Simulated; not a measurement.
Input:

Input:
```yaml
crystal:
  periodic: [false, false, false]
  atoms:
    - {symbol: Li, position_ang: [-0.00000000, -0.00000000, -2.05571537]}
    - {symbol: C, position_ang: [-0.00000000, -0.00000000, -0.15006635]}
    - {symbol: N, position_ang: [0.00000000, 0.00000000, 1.00964918]}
basis:
  gaussian:
    orbitals: def2-TZVP
hamiltonian:
  xc: {name: wB97X-V}
relax: {f_tol: 0.003, max_steps: 100}
```

Question: Which total energy does the run end on?

Answer: -100.37634 Eh (wB97X-V/def2-TZVP). The basis has 76 functions.
